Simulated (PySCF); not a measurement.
Match the calculated data to a structure.

All candidates are C6H9NS.

| technique | computed result |
| --- | --- |
| Dipole | 4.83 D [wB97X-D/def2-SVPD] |
| Rotational structure | rotational constants A, B, C: 2.629, 1.153, 0.881 GHz [PBE0-D3(BJ)/def2-SVP] |
| Polarisability | 104.0 au [wB97X-D/def2-SVPD] |
| UV, first state | lowest singlet excitation: 3.49 eV (355 nm, f = 0.000) [TDDFT wB97X-D/def2-SVPD] |
| UV, strongest line | among the 6 lowest singlet transitions: S2 at 5.09 eV (243 nm, f = 0.274) [TDDFT wB97X-D/def2-SVPD] |

Gas-phase values; electronic properties from PySCF, density fitting. Levels stand in brackets. Geometry: PBE0-D3(BJ)/def2-SVP, one conformer, isolated molecule.

Question: Which candidate is it?
A. `C=CC[C@@H](C#N)SC`
B. `CC#CCN(C)C=S`
C. `C[C@@H](S)[C@@H]1C[C@@H]1C#N`
D. `CCCc1cncs1`
E. `C#CCN(C)C(C)=S`

Answer: E. It is `C#CCN(C)C(C)=S`. Numbering: `[CH:1]#[C:2][CH2:3][N:4]([CH3:5])[C:6]([CH3:7])=[S:8]`. Its formula, C6H9NS, gives 3 degrees of unsaturation: 0 rings and 3 π bonds in the structure found. The optimised geometry has point group C1 and is an asymmetric top.

The others, at the same levels:
- `CCCc1cncs1` fails: its computed lowest singlet excitation is 5.49 eV (226 nm, f = 0.002) (against 3.49 eV), strongest line among the 6 lowest singlet transitions is S2 at 5.60 eV (221 nm, f = 0.143) (against S2 at 5.09 eV) and static isotropic polarisability is 93.2 au (against 104.0 au).
- `C[C@@H](S)[C@@H]1C[C@@H]1C#N` fails: its computed lowest singlet excitation is 5.63 eV (220 nm, f = 0.002) (against 3.49 eV), strongest line among the 6 lowest singlet transitions is S6 at 7.67 eV (162 nm, f = 0.056) (against S2 at 5.09 eV) and static isotropic polarisability is 93.3 au (against 104.0 au).
- `C=CC[C@@H](C#N)SC` fails: its computed lowest singlet excitation is 5.41 eV (229 nm, f = 0.003) (against 3.49 eV), strongest line among the 6 lowest singlet transitions is S5 at 7.24 eV (171 nm, f = 0.343) (against S2 at 5.09 eV) and static isotropic polarisability is 97.3 au (against 104.0 au).
- `CC#CCN(C)C=S` fails: its computed static isotropic polarisability is 107.3 au (against 104.0 au), rotational constant A is 2.932 GHz (against 2.629 GHz) and smallest rotational constant is 0.679 GHz (against 0.881 GHz).

Each candidate is one conformer, not necessarily the lowest. The conformers computed, where there is a choice (atom-mapped SMILES and torsion angles):
- `[CH:1]#[C:2][CH2:3][N:4]([CH3:5])[C:6]([CH3:7])=[S:8]`: C2–C3–N4–C5 58°, C3–N4–C6–C7 179°
- `[CH3:1][CH2:2][CH2:3][c:4]1[cH:5][n:6][cH:7][s:8]1`: C1–C2–C3–C4 -60°, C2–C3–C4–C5 118°
- `[CH3:1][C@@H:2]([SH:3])[C@@H:4]1[CH2:5][C@@H:6]1[C:7]#[N:8]`: C1–C2–C4–C5 157°, H–S3–C2–C1 -55°
- `[CH2:1]=[CH:2][CH2:3][C@@H:4]([C:5]#[N:6])[S:7][CH3:8]`: C1–C2–C3–C4 117°, C2–C3–C4–C5 60°, C3–C4–S7–C8 -68°
- `[CH3:1][C:2]#[C:3][CH2:4][N:5]([CH3:6])[CH:7]=[S:8]`: C3–C4–N5–C6 62°, C4–N5–C7–S8 -1°

Wall times with 17 atoms in the input: TDDFT wB97X-D/def2-SVPD (5 runs), 29 s to 2.4 min each; PBE0-D3(BJ)/def2-SVP geometry optimisation (2 runs), 2 to 3.6 min each. They ran on one thread of AMD EPYC 9R45 (where recorded). This isn't a like-for-like benchmark. Some hosts were shared with other jobs, which can slow a run.
